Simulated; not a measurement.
Isolated molecules relaxed with PBE0-D4/def2-TZVP; ΔE leaves out vibrations. CCSD(T)/CBS is the MP2 limit (def2-TZVPP, def2-QZVPP) plus CCSD(T) − MP2 in def2-TZVPP, frozen cores. Each species was taken in one conformer, which may not be the lowest. Close contacts that the SMILES don't draw, and that count in the energies: S···B 2.15 Å in `BCC(F)S`.

Reaction (ligand exchange at a B–C bond): `BCC(F)S` + `CNCN` → `BN(C)CN` + `CC(F)S`

| species | MP2/def2-TZVPP energy (Eh) |
| --- | --- |
| `BCC(F)S` | -601.82503 |
| `CNCN` | -190.13526 |
| `BN(C)CN` | -215.54157 |
| `CC(F)S` | -576.47465 |

Problem. Work out ΔE.

Solution. ΔE = (-215.54157) + (-576.47465) − (-601.82503) − (-190.13526) = -0.05593 Eh = -146.8 kJ/mol. CCSD(T)/CBS gives -150.5 kJ/mol.

Largest T1 diagnostic among the species: 0.012.

In def2-TZVPP, CCSD(T) changes the Hartree–Fock value by +29.3 kJ/mol (the triples alone add +4.4 kJ/mol) and MP2 changes it by +33.0 kJ/mol. From PBE to PBE0 (25 % exact exchange), in def2-TZVPP and without D4, ΔE moves by −3.6 kJ/mol.

Wall-clock times of runs on species here: PBE0-D4/def2-TZVP vibrational analysis (2 runs), 2.9 to 4.3 min each. They ran on 2 threads of Arm Neoverse V1 or Intel Xeon at 2.5 GHz. Shared hosts; development build.
